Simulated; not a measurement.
Effect of the nuclear size on the seaborgium ion Sg2+, [Rn] 5f14 6d3 7s1. All-electron calculation, Dirac Kohn-Sham, relativistic LDA (MacDonald-Vosko exchange, VWN5 correlation), spin-unpolarised, spherical densities, finite nucleus; open shells are shared between the two j in proportion to 2j + 1; Fermi nuclear charge, rms radius 5.97 fm. Program: a radial shooting solver on a logarithmic mesh with Libxc functionals. The rms radius is varied about that value; shifts are against it.

rms radius (fm)  total energy shift (eV)  density at nucleus (e/bohr^3)  1s1/2 shift (meV)  2s1/2 shift (meV)  6s1/2 shift (meV)  6p1/2 shift (meV)  7s1/2 shift (meV)  6d5/2 shift (meV)  7p1/2 (empty) shift (meV)
4.9105                              -473                      2.348e+07            -172000             -34100               -142              -11.6              -18.6               4.50                     -0.150
5.5549                              -187                      2.127e+07             -68100             -13400              -56.0              -4.58              -7.35               1.78                     -0.062
5.9666                                 0                      2.009e+07              0.000              0.000              0.000              0.000              0.000              0.000                      0.000
6.5573                               272                      1.862e+07              99400              19600               81.7               6.73               10.7              -2.59                      0.096
6.7363                               356                      1.823e+07             130000              25600                107               8.80               14.0              -3.39                      0.126

Slopes of the eigenvalues against <r^2> in GHz/fm^2, as finite differences over the two radii next to the reference (eigenvalue slopes, not the field-shift constants of lines): 1s1/2 3330000, 2s1/2 658000, 6s1/2 2740, 6p1/2 225, 7s1/2 359, 6d5/2 -87.1, 7p1/2 (empty) 3.13.

Timing: 5 timed runs behind this took 0.21 s of wall time each, on one thread (processor not recorded).
